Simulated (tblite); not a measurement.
Calculated harmonic vibrations of the isolated species, GFN2-xTB (tblite), most abundant isotopes, no scaling. Against measured fundamentals such values can be off by several per cent, at times by over 20. Modes of hydrogen on gallium and silicon can be 10 to 20 % off. One conformer each. Open shells enter through the occupations alone, without spin polarisation, and single modes of such species can be off by tens of per cent. Thermal functions are those of the rigid rotor and harmonic oscillator, without mixing of conformers.

Problem. Order these by their zero-point energy, highest first (kcal/mol).
A. `C=C1[C]=C(CC#N)C=C1` [radical]
B. `C=[N][GaH-]1[Cl+][GaH2-][Cl+]1`
C. `C=C(OC)[C@H](C)[CH][O-]` [radical]
D. `N#CC1=CC(C#N)=NC[CH]1` [radical]
E. `C#CC(=[N])C#N` [radical]
F. `[SiH3][CH]C[SiH2]C[SiH3]` [radical]

Solution. C (89.0), F (83.0), A (68.3), D (57.2), B (30.8), E (21.6).

```
                        SMILES  atoms  mass (u)  symmetry number  modes under 300 cm⁻¹  ZPE (kcal/mol)  S translation (cal/(mol K))  S rotation  S vibration  S spin     S    Cp
       C=C(OC)[C@H](C)[CH][O-]     18    114.07                1                     9            89.0                         38.2        27.2         18.0     1.4  84.7  29.1
      [SiH3][CH]C[SiH2]C[SiH3]     19    133.03                1                     9            83.0                         38.6        28.4         23.7     1.4  92.1  32.9
           C=C1[C]=C(CC#N)C=C1     15    116.05                1                     5            68.3                         38.2        27.6         14.6     1.4  81.8  23.7
         N#CC1=CC(C#N)=NC[CH]1     14    130.04                1                     5            57.2                         38.5        28.5         14.2     1.4  82.5  25.2
C=[N][GaH-]1[Cl+][GaH2-][Cl+]1     11    238.83                1                    10            30.8                         40.4        29.1         24.2     0.0  93.7  32.2
                 C#CC(=[N])C#N      7     77.01                1                     4            21.6                         37.0        25.2          7.6     1.4  71.1  18.0
```

Entropies and Cp are for 200 K and 1 bar.

Timing: 6 timed runs behind this (GFN2-xTB harmonic vibrations; inputs of 7 to 19 atoms) needed 0.11 to 0.85 s of wall time each (median 0.43 s), on one thread of various AMD EPYC and Arm Neoverse processors. The hosts were shared with other jobs.
